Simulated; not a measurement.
Consider the ligand exchange at a B–C bond: `BC1[SiH2][SiH2]1` + `N=C(O)Cl` → `BOC(=N)Cl` + `C1[SiH2][SiH2]1`.

Program: an electronic-structure code. Geometries: PBE0-D4/def2-TZVP. ΔE: electronic, gas phase. CCSD(T)/CBS is the MP2 limit (def2-TZVPP, def2-QZVPP) plus CCSD(T) − MP2 in def2-TZVPP, frozen cores. DFT in def2-TZVPP. One conformer a species, not always the lowest.

| level | ΔE (kcal/mol) |
| --- | --- |
| PBE-QIDH | -8.5 |
| revPBE | -8.1 |
| MP2/def2-SVP | -11.6 |
| MP2/CBS(def2) | -8.3 |

What does CCSD(T)/CBS give? (An estimate is asked.)

The calculation gave: -9.8 kcal/mol. The listed levels differ from it by 1.3, 1.7, -1.8, 1.5 kcal/mol.

Largest T1 diagnostic among the species: 0.014.

At CCSD(T), def2-SVP lies −3.3 kcal/mol from the extrapolated value and def2-TZVPP −0.7 kcal/mol. In def2-TZVPP, CCSD(T) changes the Hartree–Fock value by +4.6 kcal/mol (the triples alone add +0.8 kcal/mol) and MP2 changes it by +6.1 kcal/mol.

CCSD(T)/CBS has its own doubt, a few kJ/mol and more with outer-core shells, so smaller differences from it don't rank the levels.

Wall times of runs on species here (6 to 11 atoms): CCSD(T)/def2-SVP single point (4 runs), 1.4 to 7.5 s each; PBE0-D4/def2-TZVP vibrational analysis (4 runs), 58 s to 3.9 min each. They ran on 2 threads of various AMD EPYC and Arm Neoverse processors. The hosts were shared, so the times are rough. The program was a development build.
